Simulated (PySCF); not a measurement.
## Electric field gradients and quadrupole coupling constants

Compound: PdCp(CN)(PH3), C6H8NPPd (singlet state).
Structure used (PBE0-D3(BJ)/def2-SVP), in Å, numbered top down from 1:
```
atom  x, y, z in Å
Pd1    0.1514    0.0485   -0.4770
C2     1.4441    0.2788    1.3208
C3     0.9218   -1.0703    1.4578
C4    -0.4576   -0.9697    1.6033
C5    -0.8078    0.4394    1.5790
C6     0.3813    1.2021    1.5282
H7     2.4971    0.5336    1.2044
H8     1.5076   -1.9859    1.3992
H9    -1.1612   -1.7963    1.6926
H10   -1.8145    0.8363    1.7102
H11    0.4618    2.2871    1.5414
C12    1.5022    0.0220   -1.8766
N13    2.2922    0.0055   -2.7326
P14   -1.3921    0.0401   -2.1012
H15   -2.4646   -0.8887   -2.0441
H16   -0.9377   -0.2000   -3.4178
H17   -2.1525    1.2170   -2.3276
```

Field gradients from the PBE0/pcSseg-1 (def2-TZVP on Pd) density (PySCF, non-relativistic but for the core potentials past Kr), principal values in atomic units, ordered |Vxx| ≤ |Vyy| ≤ |Vzz|:

```csv
atom,Vxx,Vyy,Vzz
N13,0.4335,0.4663,-0.8998
```

Problem. Find the asymmetry η = (Vxx − Vyy)/Vzz and the couplings χ = eQV/h (234.96 MHz × Q in barn × V in au), with Q(14N) = 0.02044 b.

Solution. 
| atom | environment | nucleus | η | χzz (MHz) | χxx (MHz) | χyy (MHz) |
| --- | --- | --- | --- | --- | --- | --- |
| N13 | nitrogen bonded to C | 14N | 0.04 | -4.322 | 2.082 | 2.239 |

The gradient is axial or nearly so (η below 0.05) at N13. The tensor is traceless: Vxx + Vyy + Vzz = 0.

Problem. What is Vzz at N13 in SI units (1 au = 9.71736 × 10²¹ V/m²)?

Solution. -0.8998 au = -8.744 × 10²¹ V/m².

Problem. And the gradient at the other heavy atoms, for which no coupling is worked out here?

Solution. 
```csv
atom,environment,Vzz (au),η
C2,"carbon bonded to 2 C, Pd and H",0.351,0.19
C3,"carbon bonded to 2 C, Pd and H",0.281,0.28
C4,"carbon bonded to 2 C, Pd and H",0.280,0.28
C5,"carbon bonded to 2 C, Pd and H",0.308,0.17
C6,"carbon bonded to 2 C, Pd and H",0.232,0.17
C12,carbon bonded to N and Pd,-0.430,0.02
P14,phosphorus bonded to Pd and 3 H,-0.768,0.13
```

Problem. What couplings would deuterons (Q(2H) = 0.00286 b) have in place of the hydrogens, at this geometry?

Solution. 
```json
{"atom": "H7", "bonded to": "C2", "bond length (Å)": "1.090", "Vzz (au)": "0.3090", "η": "0.05", "χzz (kHz)": "208"}
{"atom": "H8", "bonded to": "C3", "bond length (Å)": "1.089", "Vzz (au)": "0.3138", "η": "0.07", "χzz (kHz)": "211"}
{"atom": "H9", "bonded to": "C4", "bond length (Å)": "1.089", "Vzz (au)": "0.3141", "η": "0.06", "χzz (kHz)": "211"}
{"atom": "H10", "bonded to": "C5", "bond length (Å)": "1.090", "Vzz (au)": "0.3123", "η": "0.05", "χzz (kHz)": "210"}
{"atom": "H11", "bonded to": "C6", "bond length (Å)": "1.088", "Vzz (au)": "0.3162", "η": "0.07", "χzz (kHz)": "212"}
{"atom": "H15", "bonded to": "P14", "bond length (Å)": "1.420", "Vzz (au)": "0.1704", "η": "0.04", "χzz (kHz)": "115"}
{"atom": "H16", "bonded to": "P14", "bond length (Å)": "1.413", "Vzz (au)": "0.1734", "η": "0.05", "χzz (kHz)": "117"}
{"atom": "H17", "bonded to": "P14", "bond length (Å)": "1.419", "Vzz (au)": "0.1706", "η": "0.05", "χzz (kHz)": "115"}
```

Geometry: PBE0-D3(BJ)/def2-SVP; no solvent, vibrations or thermal averaging. Atoms past krypton carry effective core potentials; spin–orbit coupling is left out. The basis is small and wasn't made for field gradients, so the couplings can be 20 % off.

The run behind these numbers computed NMR shieldings as well. On one thread, Arm Neoverse V1 (aarch64), shared host with 32 logical CPUs at a one-minute load of 17, this took 64 s wall (grids of density and orbitals included) and 1.4 GiB of memory at its peak.
